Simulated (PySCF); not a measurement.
NMR data sheet: C5H7N3

* Formula: C5H7N3
* SMILES: c1n[nH]nc1C1CC1
* Point group of the computed structure: C1
* Degrees of unsaturation: 4
* Carbon signals: 4
* Proton signals: 5

Mapped SMILES: `[cH:1]1[n:2][nH:3][n:4][c:5]1[CH:6]1[CH2:7][CH2:8]1` (H(Xn): hydrogen on atom n). Ha(C7), Ha(C8) are cis to C5 on the ring; Hb(C7), Hb(C8) are trans to C5 on the ring.

Averaged over atoms made equivalent by symmetry, fast rotation or ring inversion, non-relativistic, one conformer, no solvent. Couplings computed with B3LYP/pcJ-1 (spin–dipole term only in couplings to heteroatoms); PBE0-D3(BJ)/def2-SVP structure; shieldings: GIAO PBE0/pcSseg-1; PySCF.

δ = σ(ref) − σ, references computed at the same level: $^{1}$H (31.27 ppm) and $^{13}$C (184.41 ppm) vs TMS; $^{15}$N (265.67 ppm) vs NH3.

| carbon | δC, type | δH (multiplicity, J in Hz) | HMBC from (abs. J ≥ 3 Hz) | span of the C tensor (ppm) |
| --- | --- | --- | --- | --- |
| C1 | 136.4, CH | 7.51 (s) | – | 163 |
| C5 | 154.9, C | – | H(C1), Ha(C7)/Ha(C8) | 158 |
| C6 | 8.9, CH | 1.57 (m) | – | 78 |
| C7/C8 | 13.0, CH2 | Hb(C7) 0.99 (m); Ha(C7) 1.02 (m) | – | 67 |

Other nuclei:
```tsv
atoms	nucleus	environment	δ (ppm)	σ (ppm)
H(N3)	$^{1}$H	hydrogen on a pyrrole-type ring nitrogen	10.19	21.08
N2	$^{15}$N	pyridine-type nitrogen of an azole	360.4	-94.7
N4	$^{15}$N	pyridine-type nitrogen of an azole	342.7	-77.1
N3	$^{15}$N	pyrrole-type ring nitrogen	258.0	7.6
```

Selected couplings (Hz, signed; the shortest-range and largest first, 30 at most; isotopes $^{13}$C, $^{1}$H, $^{15}$N): $^{1}J$(C1,H(C1)) 201.3, $^{1}J$(C7,Ha(C7)) 173.0, $^{1}J$(C7,Hb(C7)) 168.9, $^{1}J$(C6,H(C6)) 166.9, $^{1}J$(C5,C6) 72.7, $^{1}J$(C1,C5) 58.4, $^{1}J$(N2,N3) -14.2, $^{1}J$(N3,N4) -14.1, $^{1}J$(C6,C7) 13.7, $^{1}J$(N4,C5) -1.5, $^{2}J$(N2,H(C1)) -14.3, $^{2}J$(C1,C6) 9.9, $^{2}J$(N4,C6) -8.0, $^{2}J$(Hb(C7),Ha(C7)) -4.5, $^{2}J$(N3,C5) -3.5, $^{2}J$(C1,N3) -2.5, $^{2}J$(C5,C7) -2.2, $^{2}J$(N2,C5) 1.9, $^{2}J$(C1,N4) 1.7, $^{2}J$(N2,N4) -1.6, $^{3}J$(N3,H(C1)) -10.4, $^{3}J$(H(C6),Hb(C7)) 9.4, $^{3}J$(Hb(C7),Ha(C8)) 7.3, $^{3}J$(H(C6),Ha(C7)) 5.5, $^{3}J$(N3,C6) -4.3, $^{3}J$(N4,H(C6)) -3.6, $^{3}J$(N4,C7) -1.4.

- Carbon types of the structure: 1 × C, 2 × CH, 2 × CH2, leaving 1 H on heteroatoms.
- δC 154.9: substituted aromatic carbon next to a ring nitrogen.
- δC 136.4: aromatic CH next to a ring nitrogen.
- δC 13.0, 8.9: three-membered-ring carbon; carbons of three-membered rings are unusually shielded.
- δH 10.19: hydrogen on a pyrrole-type ring nitrogen; labile proton, position sensitive to the medium.
- δH 1.57, 1.02, 0.99: hydrogen on a three-membered-ring carbon; cyclopropane-type protons are shielded by the ring.

OH/NH shifts are gas-phase values; hydrogen bonding in solution moves them, usually downfield. Splittings below 1 Hz are ignored in the labels, and close J values are merged. Couplings among chemically equivalent protons are left out too, so labels in AA′BB′ or AA′XX′ sets are apparent multiplicities. Unscaled 3J(H,H) at this level run about 10 % above measured values. Shifts are as computed. Against solution values, carbons near 30 ppm lie about +2 ppm off and those near 130 ppm about +5 ppm. Of 1309 compounds with measured shifts, 239 miss one by over three times the rms of a fit or turn the order of signals round; such compounds aren't used in these exercises. Experimental scales use liquid or dissolved standards, which lie at an offset from isolated NH3 (liquid NH3: subtract about 20 ppm). Unscaled 15N shifts of sp2 nitrogen come out 20 to 40 ppm too high even then.

Wall time of the runs with 15 atoms in the input: PBE0/pcSseg-1 NMR shielding, 21 s; B3LYP/pcJ-1 indirect spin-spin coupling, 96 s. They ran on one thread of Arm Neoverse V2. Each time covers all that its run computed. The hosts were shared with other jobs, which can slow a run.
